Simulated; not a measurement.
InMe2I (C2H6IIn): single points at one geometry.

```yaml
crystal:
  periodic: [false, false, false]
  atoms:
    - {symbol: In, position_ang: [-0.239147, -0.408219, -0.002110]}
    - {symbol: C, position_ang: [1.892963, -0.703623, -0.001599]}
    - {symbol: H, position_ang: [2.325910, -0.304163, 0.928025]}
    - {symbol: H, position_ang: [2.350009, -0.175878, -0.852013]}
    - {symbol: H, position_ang: [2.110451, -1.777286, -0.073786]}
    - {symbol: C, position_ang: [-1.539303, 1.307210, 0.004590]}
    - {symbol: H, position_ang: [-2.582403, 0.971728, 0.072888]}
    - {symbol: H, position_ang: [-1.400331, 1.884075, -0.922308]}
    - {symbol: H, position_ang: [-1.304389, 1.960364, 0.858293]}
    - {symbol: I, position_ang: [-1.613761, -2.754207, -0.011989]}
basis:
  gaussian: {orbitals: def2-TZVP, initial_orbitals: start.molden}
hamiltonian: {xc: pbe, dispersion: d4}
scf: {omitted_lower_state_checks: [starts]}
output: {orbitals: {seedname: orbitals}}
```

The file start.molden holds the orbitals of an earlier run on this structure, at another level or in another basis.

```sh
$ dft run in.yaml --threads 4 --pin off --events-out ev --progress --plain --max-ram 3916MiB
```

Shortened log:

```
Functional definition: PBE
1379 factors; their error is unknown
mean field evaluation 1: about -15445.6824 eV, gradient 7.9e0 eV
mean field evaluation 2: about -15445.7871 eV, gradient 1.1e-1 eV
mean field evaluation 4: about -15445.7607 eV, gradient 3.5e-4 eV
mean field -15445.76074032 eV, -567.6212376942 hartree, gradient 1.3e-5 eV, S^2 0.000000; 0 other end points of the search recorded, 0 dependent functions left out
reference -15445.76079046 eV, -567.6212395366 hartree; 32, 32 occupied and 166, 166 virtual orbitals, 1379 factors
Total energy: -15445.95981348 eV, -567.6285534978 hartree
Checks for a lower state left out: starts
```

It took 1.9 s on 4 threads of Arm Neoverse V1 on a shared host.

First input, but with `gaussian: {orbitals: STO-3G}`, `hamiltonian: {xc: hf}` (abridged; 0.6 s):

```
Functional definition: HF
mean field -343189.47558550 eV, -12611.9806055855 hartree, gradient 5.0e-5 eV, S^2 0.000000
Total energy: -343189.47558550 eV, -12611.9806055855 hartree
Checks for a lower state left out: starts
```

First input, but with `hamiltonian: {xc: {name: r2SCANh}, dispersion: d4}` (abridged; 4.7 s):

```
Functional definition: r2SCANh
mean field -15452.27735909 eV, -567.8607190167 hartree, gradient 1.2e-5 eV, S^2 0.000000
Total energy: -15452.33150933 eV, -567.8627090014 hartree
Checks for a lower state left out: starts
```

First input, but with `gaussian: {orbitals: def2-SVP, initial_orbitals: start.molden}`, `hamiltonian: {xc: pbe0, dispersion: d4}` (abridged; 1.6 s):

```
Functional definition: PBE0
mean field -15444.04484945 eV, -567.5581798678 hartree, gradient 3.5e-5 eV, S^2 0.000000
Total energy: -15444.21797856 eV, -567.5645422452 hartree
Checks for a lower state left out: starts
```

As the first input, with `correlation: {method: mp2}` and without the key `hamiltonian` (abridged; 2.9 s):

```
Functional definition: HF
mean field -15379.49391076 eV, -565.1859766249 hartree, gradient 2.9e-6 eV, S^2 0.000000
10 core orbitals not correlated: weight in the atoms' cores, before any rotation towards them, 1.000 or more for the frozen orbitals, at most 0.000 for the correlated occupied ones
second order -30.69007082 eV of doubles, -0.00000000 eV of singles
Total energy: -15410.18398158 eV, -566.3138159252 hartree
Checks for a lower state left out: starts
```

As the first input, with `hamiltonian: {xc: {name: B97M-V}}` (abridged; 9 s):

```
Functional definition: B97M-V
mean field -15448.85736528 eV, -567.7350365626 hartree, gradient 2.6e-5 eV, S^2 0.000000
Total energy: -15448.85743821 eV, -567.7350392426 hartree
Checks for a lower state left out: starts
```

The first input with `hamiltonian: {xc: hse06, dispersion: d4}` (abridged; 3.1 s):

```
Functional definition: HSE06
mean field -15446.70070045 eV, -567.6557805919 hartree, gradient 1.6e-5 eV, S^2 0.000000
Total energy: -15446.86643608 eV, -567.6618712639 hartree
Checks for a lower state left out: starts
```

Geometry: PBE0-D4/def2-SVP.

In the def2 sets I, In take a core potential, while STO-3G treats all electrons; there is no spin–orbit coupling. HSE06 is defined as in plane-wave codes, on full-range PBE exchange. Correlated methods freeze 10 core orbitals; core or outer-core shells of In, I are correlated, in sets that lack core-valence functions.
